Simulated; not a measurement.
Shift of the 1s eigenvalue on ionisation to the NIST ground configuration of the next ion, ion minus parent (eV) across the periodic table, ions of charge +4 in their NIST ground configurations, period by period with the f blocks last; some elements are not shown. Method: scalar-relativistic Kohn-Sham, LDA (Slater exchange, Perdew-Wang correlation), spin-polarised, spherical densities, finite nucleus; open shells are filled with parallel spins first (spin-orbit coupling, left out, can overturn this in heavy ions); Fermi nuclear charge, rms radius of each element as measured or else 0.836 A^(1/3) + 0.57 fm; computed with a radial shooting solver on a logarithmic mesh with Libxc functionals.

C -93.17  N -30.79  O -35.11  F -39.60  Ne -42.20
Mg -46.91  Al -49.23  Si -51.41  P -20.19  S -21.69  Cl -21.97  Ar -23.17
K -24.33  Ca -25.36  Sc -26.56  Ti -27.73  V -24.15  Cr -24.79  Mn -25.43  Fe -26.06  Co -26.69  Ni -26.63  Cu -27.29  Zn -27.93  Ga -28.56  Ge -29.19  As -17.50  Se -18.35  Br -17.60  Kr -18.31
Rb -19.00  Sr -19.54  Zr -20.94  Nb -17.33  Mo -17.85  Tc -18.38  Ru -18.92  Rh -19.45  Pd -19.67  Ag -20.22  Cd -20.76  In -21.30  Sn -21.83  Sb -14.63  Te -15.18  I -14.30  Xe -14.78
Cs -15.24  Ba -15.59  Lu -24.45  Hf -24.63  Ta -15.64  W -16.02  Re -16.39  Os -16.77  Ir -17.16  Pt -17.31  Au -17.70  Hg -18.09  Tl -18.47  Pb -18.86  Bi -14.10  Po -14.53  At -13.11  Rn -13.47
Fr -13.83  Ra -14.07  Lr -20.35  Rf -20.62  Db -13.86  Sg -14.14  Bh -14.43  Hs -14.72
La -16.07  Ce -16.54  Pr -22.75  Nd -16.84  Pm -17.02  Sm -23.22  Eu -17.39  Gd -17.58  Tb -17.77  Dy -17.95  Ho -18.13  Er -18.32  Tm -18.52  Yb -18.71
Ac -14.44  Th -14.79  Pa -17.31  U -17.56  Np -17.83  Pu -18.11  Am -18.39  Cm -18.67  Bk -18.95  Cf -18.96  Es -19.24  Fm -19.52  Md -19.80  No -20.07

Timing: 202 timed runs behind this took 0.02 to 2.5 s of wall time each (median 0.19 s), on one thread (processor not recorded).
